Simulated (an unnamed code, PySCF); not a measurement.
Al(Me)(OH)(PH2) (CH6AlOP), SMILES [Al]([PH2])([CH3])[OH]. Atoms are numbered in the order given.

```xyz
10

Al     0.3875    -0.2738     0.2848
C      2.2443    -0.5419    -0.2420
H      2.3204    -1.3519    -0.9889
H      2.8685    -0.8247     0.6209
H      2.6771     0.3605    -0.7056
O     -0.0860    -0.9036     1.8025
H     -0.9609    -0.8725     2.1987
P     -1.1369     0.9569    -1.0098
H     -2.2202     0.0499    -0.7826
H     -0.7209     0.3221    -2.2230
```

Geometry: B3LYP-D3(BJ)/def2-SVP. The structure was generated by enumeration; whether it is a known compound was not checked. One conformer was computed; it need not be the lowest.

Two levels are set side by side: PBE-D3(BJ)/def2-SVP (unnamed code) and B3LYP-D3(BJ)/def2-SVP (unnamed code). Each level has its own optimised geometry; the coordinates shown are those of the second. Frequencies come from the Hessian of PySCF at each geometry. Differences are taken from unrounded values.

```
quantity                            B3LYP-D3(BJ)
----------------------------------  ------------
mean bond length (Å)                       1.460
bond Al1–C2 (Å)                            1.949
bond Al1–O6 (Å)                            1.710
bond Al1–P8 (Å)                            2.348
bond C2–H3 (Å)                             1.104
bond C2–H4 (Å)                             1.102
bond C2–H5 (Å)                             1.103
bond O6–H7 (Å)                             0.961
bond P8–H9 (Å)                             1.431
bond P8–H10 (Å)                            1.431
highest harmonic wavenumber (cm⁻¹)          3926
mean harmonic wavenumber (cm⁻¹)             1207
zero-point energy (kcal/mol)               41.43
```

Problem. What does PBE-D3(BJ) give, and how far is it from B3LYP-D3(BJ)? (Estimate from the structure and the level; the computed values follow.)

Solution. 
| quantity | PBE-D3(BJ) | PBE-D3(BJ) minus B3LYP-D3(BJ) |
|---|---|---|
| mean bond length (Å) | 1.469 | 0.009 |
| bond Al1–C2 (Å) | 1.955 | 0.007 |
| bond Al1–O6 (Å) | 1.726 | 0.016 |
| bond Al1–P8 (Å) | 2.357 | 0.009 |
| bond C2–H3 (Å) | 1.111 | 0.007 |
| bond C2–H4 (Å) | 1.109 | 0.007 |
| bond C2–H5 (Å) | 1.110 | 0.007 |
| bond O6–H7 (Å) | 0.970 | 0.009 |
| bond P8–H9 (Å) | 1.443 | 0.012 |
| bond P8–H10 (Å) | 1.443 | 0.012 |
| highest harmonic wavenumber (cm⁻¹) | 3813 | -113 |
| mean harmonic wavenumber (cm⁻¹) | 1178 | -30 |
| zero-point energy (kcal/mol) | 40.41 | -1.02 |

Exact exchange shortens and stiffens bonds; PBE has none. Differences between two approximate levels are no errors against the true value.
